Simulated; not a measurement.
Method: frozen-core CCSD(T)/cc-pVTZ // M06-2X/def2-TZVP.

Input:
```yaml
crystal:
  periodic: [false, false, false]
  atoms:
    - { symbol: B, position_ang: [-0.20037, 0.007042, -0.461107] }
    - { symbol: Br, position_ang: [1.687907, -0.048028, -0.666827] }
    - { symbol: H, position_ang: [-0.694547, 1.047835, -0.201102] }
    - { symbol: H, position_ang: [-0.798475, -1.001683, -0.601952] }
basis:
  gaussian: { orbitals: cc-pVTZ }
correlation:
  method: ccsd_t
```

Output:

```
WARN dft: RAYON_NUM_THREADS=2 ignored (pool sized by the plan → 2); use --threads N
Functional definition: HF
608 factors; integrals over basis functions are off by at most 1.4e-3 eV
mean field evaluation 1: about -70703.6072 eV, gradient 1.1e1 eV
mean field evaluation 2: about -70703.7071 eV, gradient 1.1e1 eV
mean field evaluation 4: about -70704.2869 eV, gradient 1.7e0 eV
mean field evaluation 8: about -70704.2989 eV, gradient 4.7e-4 eV
mean field evaluation 16: about -70704.1572 eV, gradient 1.7e0 eV
mean field -70704.29891030 eV, -2598.3350598583 hartree, gradient 2.5e-6 eV, S^2 0.000000; 0 other end points of the search recorded, 0 dependent functions left out
10 core orbitals not correlated
reference -70704.29891030 eV, -2598.3350598583 hartree; 11, 11 occupied and 80, 80 virtual orbitals, 608 factors
second order -8.98213057 eV of doubles, -0.00000000 eV of singles
cycle   1  -9.34418087 eV  change   -3.6e-1 eV  update   6.5e-2
cycle   2  -9.58875136 eV  change   -2.4e-1 eV  update   1.9e-2
cycle   3  -9.62809353 eV  change   -3.9e-2 eV  update   1.1e-2
cycle   4  -9.61905650 eV  change    9.0e-3 eV  update   4.2e-3
cycle   5  -9.61992724 eV  change   -8.7e-4 eV  update   1.8e-3
cycle   6  -9.61975471 eV  change    1.7e-4 eV  update   4.2e-4
cycle   7  -9.61972625 eV  change    2.8e-5 eV  update   8.9e-5
cycle   8  -9.61977693 eV  change   -5.1e-5 eV  update   2.6e-5
cycle   9  -9.61977097 eV  change    6.0e-6 eV  update   7.2e-6
perturbative correction -0.35070904 eV, -0.0128883194 hartree
Total energy: -70714.26939030 eV, -2598.7014682402 hartree
```

Cost: about 8 core-seconds (a rough figure).
